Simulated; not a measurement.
A set of 12 reactions (ligand exchange), with CCSD(T)/CBS values in kJ/mol:

```csv
reaction,ΔE
`CN[SiH2][AlH2]` + `N=C[SiH3]` → `[AlH2]/[N]=C\[SiH3]` + `CN[SiH3]`,-94.0
`[SiH3]C[NH][AlH][SH]` + `[SiH3]S` → `[SiH3][S][AlH][SH]` + `NC[SiH3]`,-31.5
`ClC[SiH2][GaH2]` + CH₃NH₂ → `CN[SiH2]CCl` + `[GaH3]`,-23.8
`OCS[SiH2]S` + CH₃SH → `CS[SiH2]S` + `OCS`,9.2
`FCOB[SiH3]` + CH₃OH → `COB[SiH3]` + `OCF`,-20.6
`[SiH3]C[SiH2][SeH]` + NH₃ → `N[SiH2][SeH]` + `C[SiH3]`,-44.7
`[SiH3][O][GeH]` + NH₃ → `[NH2][GeH]` + `O[SiH3]`,11.2
`CO[SiH](C)O[Si](O)(O)O` + `[OH][Al]([F])[Cl]` → `O[Si](O)(O)[O][Al]([F])[Cl]` + `CO[SiH](C)O`,-0.6
`C[B](F)[AlH2]` + `C=CCO` → `C=CC[O][AlH2]` + `CBF`,-182.9
`C=NB(F)[SiH3]` + `[OH][GeH3]` → `[SiH3][O][GeH3]` + `C=NBF`,-118.2
`FB[CH2][GeH3]` + `N[SiH](F)F` → `F[SiH](F)[NH][GeH3]` + `CBF`,-11.3
`B[O][GeH3]` + `OC(O)O` → `OC(O)[O][GeH3]` + `BO`,-4.9
```

Gas-phase electronic energies from the program, PBE0-D4/def2-TZVP geometries. CBS: MP2 limit from def2 TZ/QZ plus the TZ coupled-cluster correction, frozen cores. This one scheme is used for every species. Functionals use def2-TZVPP. B3LYP here is the variant with VWN-RPA as its local correlation; programs differ in this. For Ga, Ge, Se outer-core shells are correlated without core-valence functions, which leaves a few kJ/mol of doubt a bond. Scalar relativity is left out up to krypton. Each species was taken in one conformer, which may not be the lowest. Close contacts that the SMILES don't draw, and that count in the energies: Ga···Cl 2.76 Å in `ClC[SiH2][GaH2]`.

Question: Give the mean, mean absolute and largest difference (level minus CCSD(T)/CBS, kJ/mol) for: PBE-D4, PBE0-D4, B3LYP-D4, ωB97X-V, ωB97M-V, r2SCAN, PBE0, B3LYP, HF/def2-TZVPP, CCSD/def2-TZVPP, MP2/def2-QZVPP, SCS-MP2/def2-QZVPP, HF/CBS(def2), CCSD/CBS(def2). (Best estimate.)

Answer: the program gave:
| level | mean | mean absolute | largest |
| --- | --- | --- | --- |
| PBE-D4 | 6.0 | 7.4 | 27.2 |
| PBE0-D4 | 3.7 | 5.2 | 16.4 |
| B3LYP-D4 | -1.0 | 3.5 | -8.8 |
| ωB97X-V | -0.4 | 2.1 | -6.7 |
| ωB97M-V | -1.5 | 1.9 | -7.0 |
| r2SCAN | -0.3 | 2.9 | 8.6 |
| PBE0 | 2.9 | 6.1 | 16.4 |
| B3LYP | -2.4 | 4.7 | -15.6 |
| HF/def2-TZVPP | -9.4 | 11.8 | -30.0 |
| CCSD/def2-TZVPP | -1.2 | 2.4 | -6.3 |
| MP2/def2-QZVPP | -3.4 | 3.5 | -11.9 |
| SCS-MP2/def2-QZVPP | -4.2 | 5.3 | -12.2 |
| HF/CBS(def2) | -9.9 | 13.0 | -32.8 |
| CCSD/CBS(def2) | -1.2 | 1.6 | -4.3 |

The largest T1 diagnostic in the set is 0.015, for `[AlH2]/[N]=C\[SiH3]` (customary mark 0.02).

CCSD(T)/CBS is a level of theory with its own doubt, and the functionals carry their triple-zeta basis error, so these figures describe this set and don't rank the functionals.

Wall times of runs on species here (4 to 19 atoms): PBE-D4/def2-TZVPP single point (46 runs), 0.4 to 15 s each on 2 to 6 threads, plus one NVIDIA H100 GPU for 2 of the runs; B97M-V/def2-TZVPP single point (37 runs), 0.9 to 24 s each on 2 to 6 threads, plus one NVIDIA H100 GPU for one of the runs; CCSD(T)/def2-QZVPP single point (10 runs), 3 to 87 s each on 2 to 4 threads, plus one NVIDIA H100 GPU for 3 of the runs; PBE0-D4/def2-TZVP vibrational analysis (36 runs), 7.5 s to 3.4 min each on 2 to 4 threads, plus one NVIDIA H100 GPU for one of the runs. They ran on various AMD EPYC, Arm Neoverse and Intel Xeon processors (where recorded). Some hosts and some GPUs were shared, and the program was a development build.
